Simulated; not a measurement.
Values are calculated unless marked as measured or tabulated.
B3+, 2 electrons, occupied as 1s1.75 2p0.25 (fractional occupations, a model configuration).

Level of theory: Dirac Kohn-Sham, AM05, spin-unpolarised, spherical densities, finite nucleus; open shells fill j = l - 1/2 first; Fermi nuclear charge, rms radius 2.406 fm (a radial shooting solver on a logarithmic mesh with Libxc functionals).

Energy parts (eV):
part                     energy
total                  -544.643
kinetic                 542.593
electron-nucleus      -1155.566
Hartree                 133.073
exchange-correlation    -64.743

Orbitals (lengths in bohr, moments of r in powers of bohr; r(90%) holds 90 % of the orbital's charge):
orbital,occ.,eigenvalue (eV),r(90%),<1/r>,<r^4>
1s1/2,1.75,-240.3362,0.578,4.721,0.05158
2p1/2,0.25,-39.8121,2.22,0.9235,10.03
2p3/2,0,-39.8015,2.22,0.9230,10.04

The highest occupied level is 2p1/2 at -39.812 eV. The electron density at the nucleus is 62.62 e/bohr^3.

Timing: the calculation behind this took 0.03 s on one thread (processor not recorded).
